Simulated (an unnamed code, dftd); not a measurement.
Species: BH₂S, charge 0, doublet. BH2S (SMILES [BH]S, doublet).
B3LYP-D3(BJ)/def2-TZVP minimum from the unnamed code:
```xyz
4

B      0.2427    -0.7824     0.9627
H     -0.5037    -1.4518     1.5900
S      0.0372     0.3185    -0.3639
H     -1.3051     0.2677    -0.5810
```
Charge 0, spin multiplicity 2.

Property: enthalpy of formation at 298 K (by atomisation, with harmonic B3LYP-D3(BJ) thermal terms and the atoms' measured values of the G2/97 table; no spin-orbit terms), in kcal/mol. UHF or UKS for unpaired electrons; spin-orbit terms are left out. Cores are frozen in correlated methods. Rows without X2C or -DK are non-relativistic. CBS(X,Y): correlation extrapolated as X^-3, Hartree-Fock from the larger set (Q,5: extrapolated as (X+1)exp(-9√X)). A bracket is a step between two methods taken in the basis named. The functionals are non-relativistic, so their misses hold any scalar relativity. Double hybrids freeze cores in their MP2 part. '+ core + X2C': CCSD(T) terms for core correlation (cc-pwCVTZ, 1s frozen past Ne) and scalar relativity (cc-pVTZ-DK). For partners of very few electrons the exact lower level stands in for a higher one.

```tsv
level	program	enthalpy of formation at 298 K (kcal/mol)	difference against the last row
wB97M-V/def2-TZVPD	unnamed code	48.3	-2.0
B2PLYP-D3(BJ)/def2-TZVPD	unnamed code + dftd3	51.5	1.2
B2GP-PLYP/def2-TZVPD	unnamed code	53.6	3.3
MP2/CBS(cc-pV(Q+d)Z,cc-pV(5+d)Z)	unnamed code	47.3	-3.0
CCSDT(Q)/cc-pV(T+d)Z	unnamed code	59.0	8.7
CCSDTQ/cc-pV(D+d)Z	unnamed code	72.0	21.7
CCSD(T)/CBS(cc-pV(Q+d)Z,cc-pV(5+d)Z) + [CCSDT(Q) - CCSD(T)]/cc-pV(T+d)Z + core + X2C	unnamed code	50.3	0.0
CCSD(T)/CBS(cc-pV(Q+d)Z,cc-pV(5+d)Z) + [CCSDT(Q) - CCSD(T)]/cc-pV(T+d)Z + [CCSDTQ - CCSDT(Q)]/cc-pV(D+d)Z + core + X2C	unnamed code	50.3	0.0
```
